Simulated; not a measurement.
CH3ClSi, SMILES `[SiH3][C]Cl` (charge 0, multiplicity 3).

Cartesian coordinates (Å):
```xyz
6

Si    -0.5937     0.0032    -0.0236
C      1.1619    -0.4618    -0.2262
Cl     2.6524     0.1028     0.1751
H     -1.4022    -1.0470    -0.6868
H     -0.9540     0.0802     1.4188
H     -0.8644     1.3226    -0.6574
```
Charge 0, spin multiplicity 3.

Question: Give the CASSCF energy (for this triplet the same as the ROHF energy) and the corrected energy for frozen-core fic-MRCISD+Q@CASSCF(2e,2o)/cc-pVTZ // PBE0-D3(BJ)/def2-TZVP.

Answer: 
```
Property                        Value
-----------------------  ------------
CASSCF energy            -787.9941 Ha
corrected energy         -788.4745 Ha
weight of the reference         0.867
```
